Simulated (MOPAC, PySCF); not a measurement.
C₄H₇F, SMILES `C/C=C\CF` (C–C–C–F torsion 179°), neutral singlet in the gas phase. 

Z-matrix (Å, degrees):
```
C
C 1 1.3224
H 1 1.0836 2 120.22
H 2 1.0845 1 118.03 3 0.01
C 2 1.4943 4 116.08 1 -180.00
H 5 1.0892 2 112.65 4 -179.43
H 5 1.0922 6 107.86 2 -122.56
H 5 1.0922 6 107.82 7 -114.89
C 1 1.4955 3 114.24 2 -179.99
F 9 1.3886 1 109.44 3 -0.56
H 9 1.0924 10 107.18 1 121.81
H 9 1.0925 11 108.61 10 -115.51
```
Charge 0, spin multiplicity 1.

All levels are single points at this geometry (CAM-B3LYP-D3(BJ)/def2-TZVP); Pople sets use spherical d functions. Orbital energies aren't observables, and empty levels follow the basis.

```json
[
 {"level": "CAM-B3LYP-D3(BJ)/def2-TZVP in PySCF", "HOMO (eV)": "-8.65", "LUMO (eV)": "1.41", "gap (eV)": "10.06", "dipole (D)": "2.23", "vertical IE, Delta-SCF (eV)": "9.59"},
 {"level": "TPSSh-D3(BJ)/def2-TZVP in PySCF", "HOMO (eV)": "-6.65", "LUMO (eV)": "-0.17", "gap (eV)": "6.48", "dipole (D)": "2.13", "vertical IE, Delta-SCF (eV)": "9.38"},
 {"level": "B3LYP/3-21G in PySCF", "HOMO (eV)": "-6.81", "LUMO (eV)": "0.60", "gap (eV)": "7.41", "dipole (D)": "2.05", "vertical IE, Delta-SCF (eV)": "–"},
 {"level": "M06-2X/6-31G* in PySCF", "HOMO (eV)": "-8.30", "LUMO (eV)": "1.64", "gap (eV)": "9.94", "dipole (D)": "2.05", "vertical IE, Delta-SCF (eV)": "–"},
 {"level": "PBE/6-31G* in PySCF", "HOMO (eV)": "-5.78", "LUMO (eV)": "-0.28", "gap (eV)": "5.50", "dipole (D)": "1.87", "vertical IE, Delta-SCF (eV)": "9.09"},
 {"level": "AM1 in MOPAC", "HOMO (eV)": "-10.05", "LUMO (eV)": "0.96", "gap (eV)": "11.01", "dipole (D)": "1.95", "vertical IE, Delta-SCF (eV)": "–"}
]
```
